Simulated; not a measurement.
The nobelium ion No+, 101 electrons, occupied as [Rn] 5f14 6d1 (not the ground configuration).

All-electron calculation, Dirac Kohn-Sham, PBEsol, spin-unpolarised, spherical densities, point nucleus; open shells fill j = l - 1/2 first. Program: a radial shooting solver on a logarithmic mesh with Libxc functionals.

Energy parts (hartree):
part                       energy
total                 -36803.1116
kinetic                48516.8169
electron-nucleus      -98241.8097
Hartree                13497.3451
exchange-correlation    -575.4640

Orbitals (lengths in bohr, moments of r in powers of bohr):
[
 {"orbital": "1s1/2", "occ.": "2", "eigenvalue (hartree)": "-5510.881", "<r>": "0.01158"},
 {"orbital": "2s1/2", "occ.": "2", "eigenvalue (hartree)": "-1072.109", "<r>": "0.04771"},
 {"orbital": "2p1/2", "occ.": "2", "eigenvalue (hartree)": "-1036.340", "<r>": "0.03803"},
 {"orbital": "2p3/2", "occ.": "4", "eigenvalue (hartree)": "-797.5968", "<r>": "0.04975"},
 {"orbital": "3s1/2", "occ.": "2", "eigenvalue (hartree)": "-279.1535", "<r>": "0.1251"},
 {"orbital": "3p1/2", "occ.": "2", "eigenvalue (hartree)": "-263.0563", "<r>": "0.1168"},
 {"orbital": "3p3/2", "occ.": "4", "eigenvalue (hartree)": "-206.5643", "<r>": "0.1378"},
 {"orbital": "3d3/2", "occ.": "4", "eigenvalue (hartree)": "-182.4690", "<r>": "0.1180"},
 {"orbital": "3d5/2", "occ.": "6", "eigenvalue (hartree)": "-171.8154", "<r>": "0.1240"},
 {"orbital": "4s1/2", "occ.": "2", "eigenvalue (hartree)": "-75.22096", "<r>": "0.2696"},
 {"orbital": "4p1/2", "occ.": "2", "eigenvalue (hartree)": "-67.78930", "<r>": "0.2665"},
 {"orbital": "4p3/2", "occ.": "4", "eigenvalue (hartree)": "-52.31336", "<r>": "0.3061"},
 {"orbital": "4d3/2", "occ.": "4", "eigenvalue (hartree)": "-40.94941", "<r>": "0.2992"},
 {"orbital": "4d5/2", "occ.": "6", "eigenvalue (hartree)": "-38.24255", "<r>": "0.3104"},
 {"orbital": "4f5/2", "occ.": "6", "eigenvalue (hartree)": "-23.26168", "<r>": "0.2921"},
 {"orbital": "4f7/2", "occ.": "8", "eigenvalue (hartree)": "-22.50078", "<r>": "0.2974"},
 {"orbital": "5s1/2", "occ.": "2", "eigenvalue (hartree)": "-17.53236", "<r>": "0.5452"},
 {"orbital": "5p1/2", "occ.": "2", "eigenvalue (hartree)": "-14.44202", "<r>": "0.5609"},
 {"orbital": "5p3/2", "occ.": "4", "eigenvalue (hartree)": "-10.35717", "<r>": "0.6439"},
 {"orbital": "5d3/2", "occ.": "4", "eigenvalue (hartree)": "-5.93180", "<r>": "0.7007"},
 {"orbital": "5d5/2", "occ.": "6", "eigenvalue (hartree)": "-5.33446", "<r>": "0.7289"},
 {"orbital": "6s1/2", "occ.": "2", "eigenvalue (hartree)": "-2.55904", "<r>": "1.208"},
 {"orbital": "6p1/2", "occ.": "2", "eigenvalue (hartree)": "-1.64248", "<r>": "1.349"},
 {"orbital": "6p3/2", "occ.": "4", "eigenvalue (hartree)": "-1.03646", "<r>": "1.654"},
 {"orbital": "5f5/2", "occ.": "6", "eigenvalue (hartree)": "-0.47464", "<r>": "1.039"},
 {"orbital": "5f7/2", "occ.": "8", "eigenvalue (hartree)": "-0.38895", "<r>": "1.085"},
 {"orbital": "6d3/2", "occ.": "1", "eigenvalue (hartree)": "-0.21326", "<r>": "3.011"},
 {"orbital": "6d5/2", "occ.": "0", "eigenvalue (hartree)": "-0.19208", "<r>": "3.285"}
]

The highest occupied level is 6d3/2 at -5.803 eV. The density falls to 0.001 e/bohr^3 at r = 4.05 bohr.

Timing: the calculation behind this took 0.3 s of wall time on one thread (processor not recorded).
